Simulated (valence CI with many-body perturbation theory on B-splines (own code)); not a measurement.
E1 line list for Bh XCIV

Method: valence CI with perturbative core correlation (CI+MBPT): four valence electrons over a frozen Dirac-Fock core [Ne], radial functions for each j: 11 s, 11 p, 9 d, 7 f, 5 g, 2 h, 1 i, with the one-electron correlation potential Σ1, the two-electron term Σ2, the three-electron term Σ3, Breit, model QED; selected CI, second order for the rest (own B-spline code, finite nucleus).

No measured spectrum was set against this ion. As an estimate, large intervals hold to a few tenths of a per cent, small ones and those within an open d or f shell to about a per cent.

Lines 1 to 50 of 274 in falling wavelength, among levels below 437.94 Ry, chosen from the strongest by gf and those to the six lowest levels. Wavelengths and rates use the calculated energies. Electric multipoles are in the length gauge, E1 and E2 with the static RPA response of the core. Weak lines are less certain than strong ones. Lines between different terms over intervals too small for the method are left out, as are lines whose strength nearly cancels. The highest levels of a list are the least certain.

Levels are named by their leading jj configuration (3d3/2^4 stands for four electrons in 3d with j = 3/2), which in mixed levels can hold well under half, so a name can repeat and another be missing. Letters in brackets count levels of one name in rising energy.

```tsv
λ vac (nm)	Upper	Lower	A (s⁻¹)	log gf	Branch %
5.000	(3s 3p1/2^2 3d3/2) J=2	(3s^2 3p1/2 3d3/2) J=1	1.47e+10	-1.56	9.1
4.734	(3s 3p1/2 3d3/2^2) J=3	(3s 3p1/2 3p3/2 3d3/2) J=2 [e]	1.47e+10	-1.46	1.5
4.719	(3s 3p1/2 3p3/2 3d3/2) J=4	(3s^2 3p3/2 3d3/2) J=3	2.60e+10	-1.11	10.5
4.338	(3s 3p1/2 3p3/2 3d5/2) J=4 [b]	(3s^2 3p3/2 3d5/2) J=3	1.55e+10	-1.41	0.2
4.253	(3s 3p1/2 3d3/2^2) J=2 [b]	(3s 3p1/2 3p3/2 3d3/2) J=2 [f]	2.45e+10	-1.48	0.0
4.250	(3s 3p1/2 3p3/2 3d3/2) J=1 [c]	(3s^2 3p3/2 3d3/2) J=1	3.45e+10	-1.55	0.0
4.225	(3s 3p1/2 3p3/2 3d3/2) J=3 [a]	(3s 3p1/2 3p3/2^2) J=2 [b]	1.55e+10	-1.54	0.5
4.189	(3s 3p1/2 3p3/2 3d5/2) J=5	(3s^2 3p3/2 3d5/2) J=4	5.18e+10	-0.82	87.1
4.149	(3s 3p1/2 3p3/2^2) J=3	(3s^2 3p3/2^2) J=2	4.36e+10	-1.10	0.4
4.099	(3s 3p1/2 3p3/2 3d5/2) J=4 [c]	(3s^2 3p3/2 3d5/2) J=3	3.95e+10	-1.05	0.1
4.096	(3s 3p1/2^2 3p3/2) J=2	(3s^2 3p1/2 3p3/2) J=2	3.21e+10	-1.39	41.0
4.046	(3s 3p1/2 3p3/2 3d5/2) J=2 [c]	(3s^2 3p3/2 3d5/2) J=1	3.21e+10	-1.40	0.3
4.039	(3s 3p1/2 3p3/2 3d5/2) J=3 [b]	(3s^2 3p3/2 3d5/2) J=2	5.40e+10	-1.03	0.5
3.995	(3s 3p1/2 3p3/2 3d5/2) J=1 [c]	(3s^2 3p3/2 3d5/2) J=1	5.49e+10	-1.40	0.7
3.983	(3s 3p1/2 3p3/2 3d3/2) J=3 [c]	(3s^2 3p3/2 3d3/2) J=3	5.80e+10	-1.02	0.1
3.974	(3s 3p1/2^2 3d5/2) J=3	(3s^2 3p1/2 3d5/2) J=3	4.61e+10	-1.12	2.1
3.941	(3p1/2^2 3p3/2 3d3/2) J=1	(3s 3p1/2 3p3/2 3d3/2) J=1 [c]	6.18e+10	-1.36	0.3
3.932	(3s 3p1/2^2 3p3/2) J=2	(3s^2 3p1/2 3p3/2) J=1	4.60e+10	-1.27	58.7
3.917	(3s 3p1/2^2 3d5/2) J=3	(3s^2 3p1/2 3d5/2) J=2	7.09e+10	-0.94	3.2
3.880	(3s 3p1/2 3p3/2 3d3/2) J=2 [b]	(3s 3p1/2 3p3/2^2) J=1 [a]	3.98e+10	-1.35	0.2
3.871	(3p1/2^2 3p3/2 3d3/2) J=2	(3s 3p1/2 3p3/2 3d3/2) J=3 [b]	4.16e+10	-1.33	0.1
3.860	(3s 3p1/2 3p3/2 3d5/2) J=2 [b]	(3s^2 3p3/2 3d5/2) J=2	4.76e+10	-1.27	0.3
3.828	(3s 3p1/2^2 3d3/2) J=1	(3s^2 3p1/2 3d3/2) J=2	8.81e+10	-1.24	60.4
3.821	(3p1/2^2 3p3/2 3d3/2) J=3	(3s 3p1/2 3p3/2 3d3/2) J=2 [d]	3.14e+10	-1.32	0.0
3.810	(3s 3p1/2 3p3/2 3d5/2) J=2 [c]	(3s^2 3p3/2 3d5/2) J=3	4.65e+10	-1.30	0.4
3.808	(3s 3p1/2 3p3/2 3d3/2) J=2 [b]	(3s 3p1/2 3p3/2^2) J=2 [b]	4.26e+10	-1.33	0.2
3.782	(3s 3p1/2^2 3d3/2) J=1	(3s 3p1/2^2 3p3/2) J=1	3.74e+10	-1.62	25.6
3.778	(3s 3p1/2 3p3/2 3d5/2) J=2 [d]	(3s^2 3p3/2 3d5/2) J=1	3.90e+10	-1.38	0.0
3.776	(3s 3p1/2 3p3/2^2) J=2 [b]	(3s^2 3p3/2^2) J=2	6.64e+10	-1.15	0.2
3.776	(3s 3p1/2 3p3/2 3d5/2) J=3 [d]	(3s^2 3p3/2 3d5/2) J=3	5.25e+10	-1.11	0.1
3.728	(3s 3p1/2 3p3/2 3d5/2) J=4 [b]	(3s^2 3p3/2 3d5/2) J=4	3.07e+10	-1.24	0.4
3.708	(3s 3p1/2 3p3/2^2) J=1 [a]	(3s^2 3p3/2^2) J=2	5.63e+10	-1.46	0.3
3.707	(3s 3p1/2 3d3/2^2) J=3	(3s 3p1/2 3p3/2 3d3/2) J=2 [c]	2.73e+10	-1.40	2.8
3.698	(3p1/2^2 3p3/2 3d3/2) J=1	(3p1/2^2 3p3/2^2) J=0	4.92e+10	-1.52	0.2
3.697	(3s 3p1/2^2 3p3/2) J=1	(3s^2 3p1/2 3p3/2) J=2	9.54e+10	-1.23	0.8
3.693	(3p1/2^2 3p3/2 3d3/2) J=3	(3s 3p1/2 3p3/2 3d3/2) J=3 [c]	7.27e+10	-0.98	0.1
3.684	(3s 3p1/2^2 3d5/2) J=2	(3s^2 3p1/2 3d5/2) J=3	1.04e+11	-0.97	4.4
3.680	(3s 3p1/2^2 3d3/2) J=2	(3s^2 3p1/2 3d3/2) J=2	8.03e+10	-1.09	49.7
3.674	(3s 3p1/2 3p3/2 3d3/2) J=1 [d]	(3s^2 3p3/2 3d3/2) J=2	4.63e+10	-1.55	0.0
3.668	(3p1/2^2 3p3/2 3d3/2) J=2	(3s 3p1/2 3p3/2 3d3/2) J=2 [c]	7.87e+10	-1.10	0.2
3.654	(3s^2 3p1/2 3d3/2) J=2	(3s^2 3p1/2 3p3/2) J=2	3.17e+10	-1.50	99.9
3.641	(3s 3p1/2 3p3/2 3d3/2) J=2 [c]	(3s 3p1/2 3p3/2^2) J=2 [b]	6.64e+10	-1.18	0.2
3.637	(3s 3p1/2^2 3d3/2) J=2	(3s 3p1/2^2 3p3/2) J=1	2.91e+10	-1.54	18.0
3.600	(3s 3p1/2 3d3/2^2) J=2 [a]	(3s 3p1/2 3p3/2 3d3/2) J=3 [a]	4.21e+10	-1.39	1.0
3.587	(3p1/2^2 3p3/2^2) J=0	(3s 3p1/2 3p3/2^2) J=1 [a]	2.02e+11	-1.41	0.7
3.580	(3s 3p1/2 3p3/2 3d5/2) J=3 [c]	(3s^2 3p3/2 3d5/2) J=4	7.67e+10	-0.99	0.2
3.571	(3s 3p1/2 3p3/2 3d5/2) J=2 [d]	(3s^2 3p3/2 3d5/2) J=3	3.41e+10	-1.49	0.0
3.563	(3s 3p1/2^2 3p3/2) J=1	(3s^2 3p1/2 3p3/2) J=1	4.18e+10	-1.62	0.3
3.550	(3s 3p1/2 3p3/2 3d5/2) J=4 [c]	(3s^2 3p3/2 3d5/2) J=4	4.07e+10	-1.16	0.1
3.531	(3s 3p1/2 3p3/2 3d3/2) J=4	(3s 3p1/2 3p3/2^2) J=3	1.76e+10	-1.53	7.1
```

Q: How does gf follow from A for the line at 3.637 nm?

A: gf = 1.4992 × (2J+1)_upper × A / σ², with σ = 2749307 cm⁻¹ and 2J+1 = 5: gf = 0.0288.

Cost: the run behind this took 3.2 min on one thread of Arm Neoverse V2. The host was shared with other jobs, which can slow a run.
